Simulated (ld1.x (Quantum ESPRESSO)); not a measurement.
# oxygen: ultrasoft pseudisation with PBE, scalar-relativistic reference atom.

oxygen, ultrasoft, made with ld1.x (Quantum ESPRESSO) 7.5 (PBE, scalar-relativistic). Core [He], reference 2s2 2p3 (charge +1). Waves: 2s (bound): rcut 0.70, rcutus 0.80 bohr; 2s channel at -2.6 Ry: rcut 0.70, rcutus 0.80 bohr; 2p (bound): rcut 0.85, rcutus 1.05 bohr; 2p channel at -1 Ry: rcut 0.85, rcutus 1.05 bohr; 3d channel at 0.15 Ry: rcut 0.95, rcutus 1.10 bohr; 3d channel at 2.05 Ry: rcut 0.95, rcutus 1.10 bohr. Local part: all-electron potential smoothed inside 1.00 bohr (lloc = -1). Core correction: none. Augmentation charge: PSQ, radius 0.80 bohr.

Problem. Does the generator finish with these settings?

Solution. No. ld1.x (Quantum ESPRESSO) 7.5 stopped with "find_q: problem finding q": no Bessel wave vectors were found that match the logarithmic derivative at the chosen radius.

Cost: the calculation behind this lasted 0.11 s of wall time on one thread (processor not recorded).
